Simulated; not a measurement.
Results of a calculation; reference values are marked as such.
Task: The mean radii <r> (bohr) of the occupied orbitals of an atom or ion are listed with their occupations. Code: a radial shooting solver on a logarithmic mesh with Libxc functionals. Model: Dirac Kohn-Sham, PBE, spin-unpolarised, spherical densities, finite nucleus; Fermi nuclear charge, rms radius of each element as measured or else 0.836 A^(1/3) + 0.57 fm.

| orbital | occ. | <r> |
|---|---|---|
| 1s1/2 | 2 | 0.01281 |
| 2s1/2 | 2 | 0.05290 |
| 2p1/2 | 2 | 0.04254 |
| 2p3/2 | 4 | 0.05333 |
| 3s1/2 | 2 | 0.1380 |
| 3p1/2 | 2 | 0.1292 |
| 3p3/2 | 4 | 0.1486 |
| 3d3/2 | 4 | 0.1278 |
| 3d5/2 | 6 | 0.1334 |
| 4s1/2 | 2 | 0.2987 |
| 4p1/2 | 2 | 0.2961 |
| 4p3/2 | 4 | 0.3337 |
| 4d3/2 | 4 | 0.3287 |
| 4d5/2 | 6 | 0.3396 |
| 4f5/2 | 6 | 0.3250 |
| 4f7/2 | 8 | 0.3303 |
| 5s1/2 | 2 | 0.6139 |
| 5p1/2 | 2 | 0.6348 |
| 5p3/2 | 4 | 0.7139 |
| 5d3/2 | 4 | 0.7872 |
| 5d5/2 | 6 | 0.8143 |
| 6s1/2 | 2 | 1.325 |
| 6p1/2 | 2 | 1.455 |
| 6p3/2 | 4 | 1.662 |
| 5f5/2 | 2.57143 | 1.136 |
| 5f7/2 | 3.42857 | 1.162 |

Name the element and its charge. Open shells, if any, are shared by 2j + 1.

Result: Z = 96, curium, charge +4: Cm4+ in [Rn] 5f6. The 1s radius gives Z: for a bare nucleus <r> = (2 gamma + 1)/(2Z) with gamma = sqrt(1 - (Z/c)^2), 0.01264 bohr for Z = 96, and screening makes it slightly larger (0.01281 here). The occupations add up to 92, and the charge is Z minus that.

Cost: the calculation behind this took 0.25 s of wall time on one thread (processor not recorded).
